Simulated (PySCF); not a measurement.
**ECD: `C#C[Si@@H](P)[C@H](C)OC`, C5H11OPSi**

Geometry:
```
atom   x (Å)   y (Å)   z (Å)
  C1   2.976   1.826  -0.611
  C2   2.282   0.846  -0.684
 Si3   1.237  -0.689  -0.659
  P4   1.303  -1.927   1.197
  C5  -0.627  -0.203  -0.564
  C6  -0.914   1.269  -0.833
  O7  -0.950  -0.600   0.765
  C8  -2.315  -0.706   1.064
  H9   3.578   2.688  -0.573
 H10   1.552  -1.430  -1.891
 H11   1.347  -0.853   2.067
 H12   2.687  -2.074   1.222
 H13  -1.218  -0.811  -1.268
 H14  -0.389   1.888  -0.109
 H15  -0.562   1.527  -1.828
 H16  -1.979   1.488  -0.775
 H17  -2.383  -1.182   2.041
 H18  -2.798   0.277   1.108
 H19  -2.836  -1.325   0.322
```

Computed with PySCF, TDDFT B3LYP/def2-SVPD circular dichroism and optical rotation, one conformer, gas phase. Geometry: GFN2-xTB.

The molecule is flexible and this is one conformer; a measurement averages over conformers.

Question: Assign R or S to each stereocentre.

Answer: Si3 R, C5 R.

Question: List the lowest 8 singlet excitations with oscillator and rotatory strengths.

Answer: Rotatory strengths R in 10⁻⁴⁰ esu² cm², velocity form and length form (origin at the centre of mass); f in length form.
| state | E (eV) | λ (nm) | f | R (velocity) | R (length) | main |
| --- | --- | --- | --- | --- | --- | --- |
| 1 | 5.57 | 223 | 0.106 | +12.3 | +12.7 | HOMO→LUMO 0.83 |
| 2 | 5.72 | 217 | 0.041 | -18.2 | -17.9 | HOMO→LUMO+1 0.76, HOMO→LUMO 0.08 |
| 3 | 5.90 | 210 | 0.015 | +20.8 | +20.3 | HOMO−1→LUMO 0.42, HOMO−2→LUMO 0.33 |
| 4 | 6.15 | 201 | 0.003 | +3.9 | +3.9 | HOMO−2→LUMO 0.38, HOMO−1→LUMO 0.29 |
| 5 | 6.30 | 197 | 0.015 | -7.1 | -7.9 | HOMO→LUMO+2 0.54, HOMO→LUMO+3 0.27 |
| 6 | 6.38 | 194 | 0.010 | -8.8 | -8.5 | HOMO−1→LUMO+1 0.40, HOMO→LUMO+3 0.10 |
| 7 | 6.53 | 190 | 0.027 | +5.3 | +5.9 | HOMO−3→LUMO 0.37, HOMO−2→LUMO+1 0.20 |
| 8 | 6.57 | 189 | 0.021 | +9.6 | +8.6 | HOMO→LUMO+3 0.50, HOMO→LUMO+2 0.20 |

Among the states computed, the strongest CD band (largest |R|) is state 3. The largest dissymmetry factor in size, g = 4R/(D+G), with D and G the electric and magnetic dipole strengths, is +0.011 for state 3 (velocity form, f = 0.017), among bands with |R| over 0.5. The mirror image has the same energies and oscillator strengths and all R with the opposite sign.

Cost: the PySCF run behind this (19 atoms in its input) took 1.9 min (wall time) on one thread of Arm Neoverse V1, with a peak memory of 1.1 GiB. The host was shared with other jobs, which can slow a run.
